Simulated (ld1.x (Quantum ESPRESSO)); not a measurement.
# A failed generation for Np

Input:

```
&input
   title='Np', zed=93., rel=1, dft='PBESOL', iswitch=3,
   config='[Rn] 5f4 6d1 7s2 7p0',
   nld=4, rlderiv=3.20, eminld=-6.0, emaxld=5.0, deld=0.02
 /
 &inputp
   pseudotype=3, lpaw=.true., tm=.true., lloc=-2, rcloc=2.00,
   nlcc=.false.,
   which_augfun='BESSEL', rmatch_augfun=1.40,
   file_pseudopw='Np.UPF', file_wfcaegen='ae.wfc', file_wfcncgen='nc.wfc', file_beta='beta', file_chi='chi', file_wfcusgen='us.wfc'
 /
8
6S  1  0   2.00   0.00  2.50  2.70  0.0
7S  2  0   2.00   0.00  2.50  2.70  0.0
6P  2  1   6.00   0.00  2.30  2.45  0.0
7P  3  1   0.00   0.00  2.30  2.45  0.0
6D  3  2   1.00   0.00  2.50  2.65  0.0
6D  3  2   0.00   0.95  2.50  2.65  0.0
5F  4  3   4.00   0.00  1.65  2.96  0.0
5F  4  3   0.00   0.10  1.65  2.96  0.0
 &test
   configts(1)='5f4 6s2 6p6 6d1 7s2 7p0'
 /
```

```bash
ld1.x < Np.in > Np.out
```

End of the output:

```
      Wfc-us  6D rcutus= 2.631  Estimated cut-off energy=    19.87 Ry
      Wfc-us  5F rcutus= 2.981  Estimated cut-off energy=    18.29 Ry
           3        1294        1293   101.23054170707820

 %%%%%%%%%%%%%%%%%%%%%%%%%%%%%%%%%%%%%%%%%%%%%%%%%%%%%%%%%%%%%%%%%%%%%%%%%%%%%%
     Error in routine compute_chi (1):
     n is too large
 %%%%%%%%%%%%%%%%%%%%%%%%%%%%%%%%%%%%%%%%%%%%%%%%%%%%%%%%%%%%%%%%%%%%%%%%%%%%%%

     stopping ...
```

**Question.** Why did it fail, and what change makes it run?

**Answer.** The run stopped because near the origin the numerical χ = (ε − T − V_loc)φ did not join its small-r series within 0.05 bohr. A run that differs only in the following succeeds: waves 5f (bound): rcut 1.65, rcutus 2.10 bohr; 5f channel at 0.1 Ry: rcut 1.65, rcutus 2.10 bohr. Other answers can fit too; this one was computed.

Run times: of two timed runs behind this (1 unconverged or failed), the shorter lasted 0.15 s of wall time and the longer 6.1 s, on one thread (processor not recorded). Quantum ESPRESSO was version 7.5.
